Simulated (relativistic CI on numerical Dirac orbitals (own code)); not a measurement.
**Electric-dipole transitions in Og115+**

Computed by Dirac-Coulomb-Breit CI, KLI orbitals optimised for each configuration, model QED (radiative potential, 1s self-energy scaled to tabulated hydrogen-like ionisation energies up to Z = 110 and extrapolated), unscaled Slater integrals (own radial code, finite nucleus).

CI space (outside the closed core 1s2): 2s, 2p, 3s, 3p, 3d, 4s, 4p, 4d, 4f, 5s, 5p, 5d, 5f, 5g. Levels of other configurations are missing.

| λ vac (nm) | Lower | Upper | A (s⁻¹) | gf | Branching (%) |
| --- | --- | --- | --- | --- | --- |
| 0.02395 | 2p 2P°_1/2 [2] | 4d 2D_3/2 [12] | 5.19e+15 | 1.78e-01 | 77.0 |
| 0.02937 | 2p 2P°_1/2 [2] | 3d 2D_3/2 [6] | 1.27e+16 | 6.57e-01 | 83.9 |
| 0.03062 | 2p 2P°_3/2 [3] | 5d 2D_5/2 [21] | 1.72e+15 | 1.45e-01 | 64.1 |
| 0.03297 | 2s 2S_1/2 [1] | 3p 2P°_1/2 [5] | 8.37e+15 | 2.73e-01 | 99.4 |
| 0.03419 | 2p 2P°_3/2 [3] | 4d 2D_5/2 [14] | 3.75e+15 | 3.94e-01 | 73.2 |
| 0.04550 | 2p 2P°_3/2 [3] | 3d 2D_5/2 [8] | 1.13e+16 | 2.11e+00 | 96.8 |
| 0.04710 | 2p 2P°_3/2 [3] | 3d 2D_3/2 [6] | 1.85e+15 | 2.46e-01 | 12.2 |
| 0.05748 | 2p 2P°_3/2 [3] | 3s 2S_1/2 [4] | 3.18e+15 | 3.15e-01 | 81.0 |
| 0.07734 | 2s 2S_1/2 [1] | 2p 2P°_3/2 [3] | 1.88e+15 | 6.73e-01 | 99.2 |
| 0.08681 | 3p 2P°_1/2 [5] | 4d 2D_3/2 [12] | 5.99e+14 | 2.71e-01 | 8.9 |
| 0.08753 | 3p 2P°_3/2 [7] | 5d 2D_5/2 [21] | 6.34e+14 | 4.37e-01 | 23.7 |
| 0.08753 | 3d 2D_3/2 [6] | 5f 2F°_5/2 [20] | 8.92e+14 | 6.15e-01 | 58.5 |
| 0.09300 | 3d 2D_5/2 [8] | 5f 2F°_7/2 [23] | 8.26e+14 | 8.57e-01 | 59.7 |
| 0.10046 | 3s 2S_1/2 [4] | 4p 2P°_1/2 [10] | 1.03e+15 | 3.12e-01 | 22.6 |
| 0.12480 | 3p 2P°_3/2 [7] | 4d 2D_5/2 [14] | 1.23e+15 | 1.73e+00 | 24.1 |
| 0.12481 | 3d 2D_3/2 [6] | 4f 2F°_5/2 [13] | 2.54e+15 | 3.56e+00 | 88.6 |
| 0.13000 | 3p 2P°_3/2 [7] | 4d 2D_3/2 [12] | 2.37e+14 | 2.40e-01 | 3.5 |
| 0.13493 | 3d 2D_5/2 [8] | 4f 2F°_7/2 [15] | 2.47e+15 | 5.40e+00 | 94.4 |
| 0.13765 | 3d 2D_5/2 [8] | 4f 2F°_5/2 [13] | 1.60e+14 | 2.72e-01 | 5.6 |
| 0.16340 | 3d 2D_3/2 [6] | 4p 2P°_1/2 [10] | 3.35e+14 | 2.68e-01 | 7.4 |
| 0.16342 | 3p 2P°_3/2 [7] | 4s 2S_1/2 [9] | 8.44e+14 | 6.76e-01 | 35.4 |
| 0.22961 | 4s 2S_1/2 [9] | 5p 2P°_1/2 [16] | 2.23e+14 | 3.52e-01 | 8.8 |
| 0.26079 | 3s 2S_1/2 [4] | 3p 2P°_3/2 [7] | 3.08e+14 | 1.25e+00 | 17.1 |
| 0.26129 | 3p 2P°_1/2 [5] | 3d 2D_3/2 [6] | 2.26e+14 | 9.27e-01 | 1.5 |
| 0.26794 | 4p 2P°_3/2 [11] | 5d 2D_5/2 [21] | 2.47e+14 | 1.59e+00 | 9.2 |
| 0.26800 | 4d 2D_3/2 [12] | 5f 2F°_5/2 [20] | 4.45e+14 | 2.88e+00 | 29.2 |
| 0.28027 | 4p 2P°_3/2 [11] | 5d 2D_3/2 [19] | 5.12e+13 | 2.41e-01 | 1.5 |
| 0.28673 | 4f 2F°_5/2 [13] | 5g 2G_7/2 [22] | 7.72e+14 | 7.61e+00 | 93.0 |
| 0.28679 | 4d 2D_5/2 [14] | 5f 2F°_7/2 [23] | 4.67e+14 | 4.61e+00 | 33.8 |
| 0.29542 | 4f 2F°_7/2 [15] | 5g 2G_9/2 [24] | 7.68e+14 | 1.00e+01 | 96.3 |
| 0.29930 | 4f 2F°_7/2 [15] | 5g 2G_7/2 [22] | 2.67e+13 | 2.87e-01 | 3.2 |
| 0.30795 | 4d 2D_5/2 [14] | 5p 2P°_3/2 [18] | 5.56e+13 | 3.16e-01 | 7.4 |
| 0.35934 | 4p 2P°_3/2 [11] | 5s 2S_1/2 [17] | 2.71e+14 | 1.05e+00 | 19.7 |
| 0.35942 | 4d 2D_3/2 [12] | 5p 2P°_1/2 [16] | 1.55e+14 | 6.00e-01 | 6.1 |
| 0.63586 | 4p 2P°_1/2 [10] | 4d 2D_3/2 [12] | 6.68e+13 | 1.62e+00 | 1.0 |
| 0.63588 | 4s 2S_1/2 [9] | 4p 2P°_3/2 [11] | 7.35e+13 | 1.78e+00 | 6.1 |
| 1.2732 | 5p 2P°_1/2 [16] | 5d 2D_3/2 [19] | 2.27e+13 | 2.20e+00 | 0.6 |
| 1.2741 | 5s 2S_1/2 [17] | 5p 2P°_3/2 [18] | 2.34e+13 | 2.28e+00 | 3.1 |
| 1.3388 | 3p 2P°_3/2 [7] | 3d 2D_5/2 [8] | 2.34e+12 | 3.77e-01 | 0.0 |
| 3.1201 | 4p 2P°_3/2 [11] | 4d 2D_5/2 [14] | 7.95e+11 | 6.96e-01 | 0.0 |
| 3.1326 | 4d 2D_3/2 [12] | 4f 2F°_5/2 [13] | 4.70e+11 | 4.14e-01 | 0.0 |
| 6.0796 | 5p 2P°_3/2 [18] | 5d 2D_5/2 [21] | 2.96e+11 | 9.84e-01 | 0.0 |
| 6.1077 | 5d 2D_3/2 [19] | 5f 2F°_5/2 [20] | 2.27e+11 | 7.62e-01 | 0.0 |
| 6.8694 | 4d 2D_5/2 [14] | 4f 2F°_7/2 [15] | 4.84e+10 | 2.74e-01 | 0.0 |
| 13.300 | 5d 2D_5/2 [21] | 5f 2F°_7/2 [23] | 2.39e+10 | 5.06e-01 | 0.0 |

Terms are leading LS components. Brackets give the number of a level in order of energy, since labels repeat. The list gives strong lines, with weight on those to low levels, without lines whose two gauges differ by over a factor of 2.5. Levels whose partners in the same complex of configurations lie outside the list can be far off, and so can their lines. Rates are taken at the computed energies, electric ones in the length gauge.

At this charge energies of transitions that change n are usually good to better than 1 %, and those within a shell (Δn = 0) to a few per cent.

Cost: the run behind this took 0.78 s of wall time on one thread (processor not recorded).
